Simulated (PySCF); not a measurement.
**MHg cations for M along the halogens**

CCSD(T) with double-zeta basis sets in PySCF, for the lowest determinant that a PBE0 search found; no spin–orbit coupling. De refers to high-spin ground-configuration atoms (the charge goes to the atom of lower measured ionisation energy or higher electron affinity, which is not always the lowest computed limit).

```
 M     basis  reference, frozen orbitals  charged atom  state (unpaired electrons)  Re (Å)  ωe (cm⁻¹)  De (eV)
 F  def2-SVP                      RHF, 1           Hg+      singlet (closed shell)   1.968        511     1.25
Cl  def2-SVP                      RHF, 5           Hg+      singlet (closed shell)   2.311        329     1.55
 I  def2-SVP                      RHF, 4           Hg+      singlet (closed shell)   2.629        177     1.73
At  def2-SVP                      RHF, 4           At+      singlet (closed shell)   2.728        147      n/a
```

The shortest bond is that of HgF⁺ (1.968 Å), the longest that of HgAt⁺ (2.728 Å).

Down a group the atoms grow and get heavier, so bonds lengthen and wavenumbers fall; this series shows no clear exception.

Correlated steps freeze the inner cores (1 to 5 orbitals); shallow outer-core shells are correlated. Correlated levels converge slowly with the basis: in double zeta they bind strong bonds too weakly, by up to about 1 eV, and carry superposition errors of some tenths. Spin–orbit coupling is left out, which matters for elements this heavy, above all for dissociation energies. For an ion De counts to the pair picked by the measured ionisation energies or electron affinities, which need not be the lowest pair at this level. Where the molecule has an RHF reference, its open-shell atoms are computed with UHF. The CCSD T1 diagnostic is raised in HgCl⁺, HgF⁺, a sign that a single reference may not be enough there.
